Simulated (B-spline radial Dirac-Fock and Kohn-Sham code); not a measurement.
# Dipole and non-dipole photoemission parameters of Ac 3d5/2

System: atomic actinium, [Rn] 6d1 7s2; threshold 3219.0 eV (tabulated edge). Level of theory: Dirac-Hartree-Slater photoionisation with a Latter tail; cross sections with all multipoles, angular parameters from the dipole term and its interference with E2; a radial finite-basis atomic code.

The run's input, task.json:

```json
{"items": [{
  "Z": 89,
  "q": 0,
  "cfg": [[1, 0, 2], [2, 0, 2], [2, 1, 6], [3, 0, 2], [3, 1, 6], [3, 2, 10], [4, 0, 2], [4, 1, 6], [4, 2, 10], [4, 3, 14], [5, 0, 2], [5, 1, 6], [5, 2, 10], [6, 0, 2], [6, 1, 6], [6, 2, 1], [7, 0, 2]],
  "A": 227,
  "rrms": 5.6697,
  "do": "xps",
  "hv": [60, 90.2, 150.0, 165.0, 183.0, 200, 232.0, 301.0, 397.0, 800, 887.0, 1486.9, 2430.0, 2740.0, 2940.0, 2984.4, 3010.0, 3440.0, 4000, 4650.0, 4800.0, 5360.0, 5414.7, 5800.0, 8660.0, 9380.0, 9870.0, 11800.0, 12000, 13500.0],
  "edges": {"K": 106755.0, "L1": 19840.0, "L2": 19083.0, "L3": 15871.0, "M1": 5002.0, "M2": 4656.0, "M3": 3909.0, "M4": 3370.0, "M5": 3219.0, "N1": 1269.0, "N2": 1080.0, "N3": 890.0, "N4": 675.0, "N5": 639.0, "N6": 319.0, "N7": 319.0, "O1": 272.0, "O2": 215.0, "O3": 167.0, "O4": 80.0, "O5": 80.0}
}]}
```

Launch: `python xray2_run.py task.json out`

For linearly polarised light dσ/dΩ = σ/(4π) [1 + β P₂(cos θ) + (δ + γ cos²θ) sin θ cos φ], with θ from the polarisation vector and φ the angle between the beam and the projection of the electron momentum on the plane normal to the polarisation.

```csv
hν (eV),σ (kb),β,γ,δ
3440,276,0.510,-0.174,-0.038
4000,184,0.904,-0.306,-0.012
4650,121,1.090,-0.188,0.028
4800,110,1.115,-0.149,0.035
5360,80.3,1.180,0.007,0.057
5414.7,77.9,1.185,0.023,0.059
5800,63.6,1.210,0.132,0.070
8660,?,?,?,?
9380,14.3,1.219,0.969,0.145
9870,12.1,1.209,1.059,0.153
11800,6.71,1.167,1.373,0.187
12000,6.34,1.162,1.402,0.190
13500,4.26,1.127,1.604,0.216
```

Problem. Give the values at 8660 eV.

Solution. σ = 18.4 kb, β = 1.231, γ = 0.828, δ = 0.131.

Values without a named source are computed, but for edge energies of neutral atoms, which are taken from tables.
